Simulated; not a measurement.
Molecule: HBN (linear, H bonded to B), charge 0, multiplicity 2. SMILES: B=[N]
Geometry from a B3LYP-D3(BJ)/def2-TZVP optimisation:
```
B
N 1 1.3055
H 1 1.1689 2 180.00
```
Charge 0, spin multiplicity 2.

Wanted: atomisation energy, in kcal/mol. Set-up: valence correlation only; atomisation electronic, to ground-state atoms; 6-311+G** with 5d; non-relativistic; no dispersion term unless named; no spin-orbit coupling; open shells spin-unrestricted. CBS marks a two-point X^-3 extrapolation of the correlation energy; Hartree-Fock from the larger set. First-principles rows: single points at B3LYP-D3(BJ) geometries.

```tsv
species	coefficient	E at B3LYP/6-311+G**, Eh	E at wB97X-V/def2-TZVPD, Eh
B=[N] (HBN)	-1	-80.12026	-80.09197
B atom	+1	-24.66247	-24.65384
H atom	+1	-0.50216	-0.50049
N atom	+1	-54.60072	-54.58636
```

Coupled cluster is a level with limits of its own, used here on species with T1 under 0.025 (0.045 for open shells) and stable references: CCSD(T)/CBS(aug-cc-pVTZ,aug-cc-pVQZ). Value to compare with, CCSD(T)/CBS(aug-cc-pVTZ,aug-cc-pVQZ): 215.2 kcal/mol. 1 Eh = 627.5095 kcal/mol.

Q: Work the quantity out at each level, and compare with CCSD(T)/CBS(aug-cc-pVTZ,aug-cc-pVQZ).

A: 
- B3LYP/6-311+G**: the sum of coefficient times E is 0.35491 Eh, or 222.71 kcal/mol. Result: 222.7 kcal/mol. Its difference against CCSD(T)/CBS(aug-cc-pVTZ,aug-cc-pVQZ) is 7.5 kcal/mol.
- wB97X-V/def2-TZVPD: the sum of coefficient times E is 0.35128 Eh, or 220.43 kcal/mol. Result: 220.4 kcal/mol. Its difference against CCSD(T)/CBS(aug-cc-pVTZ,aug-cc-pVQZ) is 5.2 kcal/mol.
